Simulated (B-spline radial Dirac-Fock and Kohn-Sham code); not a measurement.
# Scattering functions of Ag²⁸⁺

System: silver as Ag²⁸⁺ in the configuration 1s2 2s2 2p6 3s2 3p6 3d1.

Calculated with an atomic code on a B-spline grid, using configuration-average Dirac-Fock orbitals. f₀ is the Fourier transform of the spherical electron density, S the Waller-Hartree incoherent function, and s = sin θ/λ. The electron scattering factor follows from the Mott-Bethe formula f_e = 0.023934 Å⁻¹·(Z − f₀)/s².

```
s (Å⁻¹)      f₀       S  f_e (Å)
      0  19.000   0.000        –
   0.04  18.985   0.016  419.066
   0.05  18.977   0.024  268.282
   0.06  18.967   0.035  186.374
   0.08  18.941   0.062  104.932
   0.09  18.925   0.079   82.955
   0.12  18.868   0.139   46.758
   0.14  18.820   0.189   34.411
   0.17  18.736   0.277   23.407
   0.21  18.600   0.420   15.413
   0.26  18.392   0.635   10.129
   0.32  18.090   0.943    6.757
   0.39  17.673   1.363    4.615
   0.48  17.047   1.979    3.111
   0.59  16.172   2.815    2.120
   0.72  15.034   3.860    1.476
   0.89  13.477   5.224    1.013
   1.09  11.704   6.716    0.711
   1.33   9.847   8.265    0.503
   1.63   8.088   9.827    0.351
      2   6.693  11.295    0.241
   2.45   5.684  12.625    0.165
      3   4.796  13.872    0.112
```

f₀ starts at the number of electrons, 19, and has fallen to half at s ≈ 1.39 Å⁻¹. The sum of ⟨r²⟩ over the electrons is 1.253 bohr². For an ion f_e diverges as s goes to zero, because of the net charge.
